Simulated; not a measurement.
Values are calculated unless marked as measured or tabulated.
Q: Md, configuration [Rn] 5f13 7s2. Level of theory: non-relativistic Kohn-Sham, PBE, spin-polarised, spherical densities, point nucleus; open shells are filled with parallel spins first (spin-orbit coupling, left out, can overturn this in heavy ions); relativity is left out, which matters for an element this heavy (a radial shooting solver on a logarithmic mesh with Libxc functionals). Some entries of the table are withheld. Estimate them.

orbital  occ.  eigenvalue (eV)  r(max) (bohr)
1s up       1        -121941.5       0.009938
1s down     1        -121941.5       0.009938
2s up       1        -21546.22        0.05363
2s down     1        -21546.21        0.05363
2p up       3        -20912.74        0.04146
2p down     3        -20912.73        0.04146
3s up       1        -5589.562         0.1441
3s down     1        -5589.352         0.1441
3p up       3        -5273.065         0.1347
3p down     3        -5272.871         0.1347
3d up       5        -4681.618         0.1046
3d down     5        -4681.474         0.1046
4s up       1        -1471.362         0.3105
4s down     1        -1471.283         0.3105
4p up       3        -1320.285         0.3063
4p down     3        -1320.201         0.3063
4d up       5        -1037.250         0.2926
4d down     5        -1037.150         0.2926
4f up       7        -641.0772         0.2437
4f down     7        -640.9178         0.2437
5s up       1        -318.1746         0.6229
5s down     1        -317.5517         0.6228
5p up       3        -256.1939         0.6372
5p down     3        -255.5556         0.6370
5d up       5        -145.8908         0.6712
5d down     5        -145.2276         0.6710
6s up       1         -39.9958            (1)
6s down     1         -39.6457            (2)
6p up       3         -23.4250          1.481
6p down     3         -23.1595          1.484
5f up       7         -15.2063         0.7740
5f down     6         -14.5895         0.7739
7s up       1          -3.3730            (3)
7s down     1          -3.3532            (4)

A: 
(1) 6s up r(max) (bohr): 1.348
(2) 6s down r(max) (bohr): 1.350
(3) 7s up r(max) (bohr): 3.936
(4) 7s down r(max) (bohr): 3.950

Time and hardware: the calculation behind this needed 0.3 s of wall time on one thread (processor not recorded).
